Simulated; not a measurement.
Reaction (redistribution): `O[CH2][Al]([SH])[Br]` + `[SH][Zn][Cl]` → `[SH][Al]([Cl])[Br]` + `O[CH2][Zn][SH]`

Program: an electronic-structure code. Geometries: PBE0-D4/def2-TZVP. ΔE: electronic, gas phase. CCSD(T)/CBS is the MP2 limit (def2-TZVPP, def2-QZVPP) plus CCSD(T) − MP2 in def2-TZVPP, frozen cores. Functionals use def2-TZVPP. For Br outer-core shells are correlated without core-valence functions, which leaves a few kJ/mol of doubt a bond. Scalar relativity is left out up to krypton. Each species was taken in one conformer, which may not be the lowest.

`O[CH2][Al]([SH])[Br]`:

Cartesian coordinates in Å:
```
O 0.979 -1.297 -1.113
C 0.790 -0.255 -0.172
Al -1.125 0.135 0.035
S -1.789 1.689 1.410
Br -2.742 -0.947 -1.085
H 1.919 -1.472 -1.200
H 1.198 -0.514 0.819
H 1.300 0.674 -0.475
H -0.530 1.986 1.782
```

`[SH][Zn][Cl]`:

Cartesian coordinates in Å:
```
S 0.245 -1.593 0.152
Zn 0.092 0.545 0.353
Cl -0.046 2.624 0.576
H -0.291 -1.575 -1.081
```

`[SH][Al]([Cl])[Br]`:

```xyz
5

S     0.683   -1.065   -1.195
Al    0.109    0.154    0.492
Cl    1.289    0.104    2.201
Br   -1.713    1.451    0.425
H    -0.368   -0.644   -1.923
```

`O[CH2][Zn][SH]`:

Cartesian coordinates in Å:
```
O 0.630 1.017 -1.628
C 0.196 -0.224 -1.080
Zn -0.579 -0.066 0.727
S -1.444 0.203 2.710
H 1.396 1.319 -1.137
H 0.992 -0.978 -1.112
H -0.592 -0.587 -1.745
H -0.599 -0.683 3.265
```

```json
{"level": "r2SCAN", "ΔE (eV)": "-0.15"}
{"level": "SCS-MP2/def2-QZVPP", "ΔE (eV)": "-0.07"}
```

Question: What does CCSD(T)/CBS give? (An estimate is asked.)

Answer: Computed: -0.04 eV. The listed levels differ from it by -0.11, -0.03 eV.

Largest T1 diagnostic among the species: 0.014.

In def2-TZVPP, CCSD(T) changes the Hartree–Fock value by −0.25 eV (the triples alone add −0.04 eV) and MP2 changes it by −0.31 eV. From PBE to PBE0 (25 % exact exchange), in def2-TZVPP and without D4, ΔE moves by +0.09 eV.

CCSD(T)/CBS has its own doubt, a few kJ/mol and more with outer-core shells, so smaller differences from it don't rank the levels.

Wall times of runs on species here (4 to 9 atoms): PBE0-D4/def2-TZVPP single point (4 runs), 1.2 to 8.6 s each; MP2/def2-QZVPP single point (2 runs), 18 to 32 s each; CCSD(T)/def2-TZVPP single point (2 runs), 67 to 97 s each; PBE0-D4/def2-TZVP relaxation (4 runs), 7 s to 2.1 min each; PBE0-D4/def2-TZVP vibrational analysis (3 runs), 20 s to 3.2 min each. They ran on 2 to 4 threads of Arm Neoverse V1 or Arm Neoverse V2 (where recorded). Some hosts were shared, so the times are rough. The program was a development build.
